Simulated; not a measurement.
The numbers below are computed, except where a source is named.
Species: At64+. Configuration: [Ar] 3d3. Level of theory: scalar-relativistic Kohn-Sham, SCAN, spin-polarised, spherical densities, finite nucleus; open shells are filled with parallel spins first (spin-orbit coupling, left out, can overturn this in heavy ions); meta-GGA in the generalised Kohn-Sham scheme; Fermi nuclear charge, rms radius 5.5391 fm (a radial shooting solver on a logarithmic mesh with Libxc functionals).

Normalised radial functions P(r) = r R(r), r in bohr:

```
   r/bohr * 3d up (the largest magnitude, 2.76, reaches the edge; | marks zero)
 0.001406 *
 0.001936 *
 0.002666 *
 0.003701 *
 0.005097 *
 0.007019 *
 0.009744 |*
  0.01342 |*
  0.01848 |  *
  0.02565 |      *
  0.03533 |            *
  0.04865 |                       *
  0.06753 |                                     *
    0.093 |                                                  *
   0.1281 |                                                      *
   0.1778 |                                          *
   0.2448 |                     *
   0.3372 |     *
   0.4681 |*
```

3d up: eigenvalue -7094.9 eV, 0 radial nodes, <r> = 0.141 bohr, 90 % of the charge inside 0.215 bohr.

The run behind this took 0.14 s on one thread (processor not recorded).
